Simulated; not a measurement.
Results of a calculation; reference values are marked as such.
Ar2+, configuration [Ne] 3s2 3p4.

Code: a radial shooting solver on a logarithmic mesh with Libxc functionals. Model: non-relativistic Kohn-Sham, Wu-Cohen GGA, spin-polarised, spherical densities, point nucleus; open shells are filled with parallel spins first.

Energy parts (eV):
| part | energy |
|---|---|
| total | -14298.389 |
| kinetic | 14283.444 |
| electron-nucleus | -33596.857 |
| Hartree | 5819.433 |
| exchange-correlation | -804.409 |

Orbitals (lengths in bohr, moments of r in powers of bohr; <r^-3> diverges for s and p1/2):
orbital,occ.,eigenvalue (eV),<r^2>,<r^-3>
1s up,1,-3135.957,0.009995,-
1s down,1,-3135.477,0.009993,-
2s up,1,-324.4808,0.2058,-
2s down,1,-324.0127,0.2055,-
2p up,3,-260.0354,0.1767,125.1
2p down,3,-259.4176,0.1764,125.1
3s up,1,-51.3068,2.036,-
3s down,1,-48.7439,2.063,-
3p up,3,-36.4432,2.483,12.73
3p down,1,-34.0030,2.557,12.52

The highest occupied level is 3p down at -34.003 eV. Summed over all electrons, <r^2> = 15.60 bohr^2, which gives a Langevin (diamagnetic) susceptibility term of -12.4 x 10^-6 cm^3/mol. The density falls to 0.001 e/bohr^3 at r = 3.18 bohr. The spin density at the nucleus is -0.1597 e/bohr^3 (1s -0.2951, 2s 0.0548, 3s 0.0806), a Fermi contact field of -8.37 T. Virial ratio -V/T = 2.00105. Spin moment in Bohr magnetons: 2. For comparison, the ionisation energy in NIST's Atomic Spectra Database is 40.74 eV (semi-empirical). In exact Kohn-Sham theory the highest level is minus the ionisation energy, but local and semilocal functionals leave it too shallow, through self-interaction and a potential that decays too fast; potentials with the right tail come closer.

The calculation behind this took 0.14 s of wall time on one thread (processor not recorded).
